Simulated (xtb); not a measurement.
C2H10Al2O2, singlet, at a GFN2-xTB geometry (such geometries of metal compounds can be far from the true shape).

The xtb input:
```
$ xtb mol.xyz --gfn 1 --alpb cs2 --json

# file mol.xyz
16

Al     1.35190151    -0.25392784    -0.03063847
Al    -1.35190151     0.25392784     0.03063847
O      0.22572182     1.19536812     0.05275813
C      0.48928968     2.57965935     0.20967542
H      1.43332411     2.71371721     0.74141478
H      0.55802806     3.06333856    -0.76596406
H     -0.31761012     3.04259541     0.78109662
H      2.08651786    -0.40790565     1.31800846
H      2.03257327    -0.36578378    -1.41136041
O     -0.22572182    -1.19536812    -0.05275813
C     -0.48928968    -2.57965935    -0.20967542
H     -1.43332411    -2.71371721    -0.74141478
H      0.31761012    -3.04259541    -0.78109662
H     -0.55802806    -3.06333856     0.76596406
H     -2.03257327     0.36578378     1.41136041
H     -2.08651786     0.40790565    -1.31800846
```

**Question.** Give the HOMO-LUMO gap at the level GFN1-xTB with ALPB(cs2) (xtb).

**Answer.** 7.12 eV

**Question.** Predict the dipole moment from GFN1-xTB with ALPB(cs2).

**Answer.** 0.00 D

**Question.** Predict the partial charges in atom order from GFN1-xTB with ALPB(cs2).

**Answer.** Al1 0.52, Al2 0.52, O3 -0.48, C4 0.19, H5 0.02, H6 0.02, H7 0.02, H8 -0.14, H9 -0.14, O10 -0.48, C11 0.19, H12 0.02, H13 0.02, H14 0.02, H15 -0.14, H16 -0.14

**Question.** What is the computed total energy (GFN1-xTB with ALPB(cs2))?

**Answer.** -21.7675 Eh
